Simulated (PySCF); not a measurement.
# Pu⁵²⁺: ionisation energy

Pu⁵²⁺ [Kr] 4d6 (5D) → Pu⁵³⁺ [Kr] 4d5 (6S), as a difference of total energies. Computed with PySCF 2.14 in an even-tempered Gaussian basis (18 s from 7.2 bohr⁻², ratio 2.5; 14 p from 9.3 bohr⁻², ratio 2.5; 8 d from 9.3 bohr⁻², ratio 2.5; 4 f from 42 bohr⁻², ratio 2.7; 3 g from 62 bohr⁻², ratio 2.7), with scalar relativity by spin-free X2C-1e. Correlated levels: outer shells: [Ar] 3d10 frozen; virtual orbitals above 40 to 60 times the deepest correlated orbital energy dropped. The calculations carry no spin-orbit coupling.

| method | ionisation energy (eV) |
| --- | --- |
| UHF | 3088.0 |
| LDA | 3091.7 |
| PBE | 3091.9 |
| PBE0 | 3091.5 |
| r2SCAN | 3090.7 |
| MP2 (outer shells) | 3088.3 |
| SCS-MP2 (outer shells) | 3088.5 |

Spin-orbit coupling is strong in these open shells (close to jj coupling). The scalar numbers leave it out and a first-order estimate fails, so it can dominate the gap to the real levels.

Breit and QED terms and the two-electron picture change are absent.

For comparison: 3072 ± 4 eV (theoretical estimate listed by NIST; NIST Atomic Spectra Database, ionization energies).
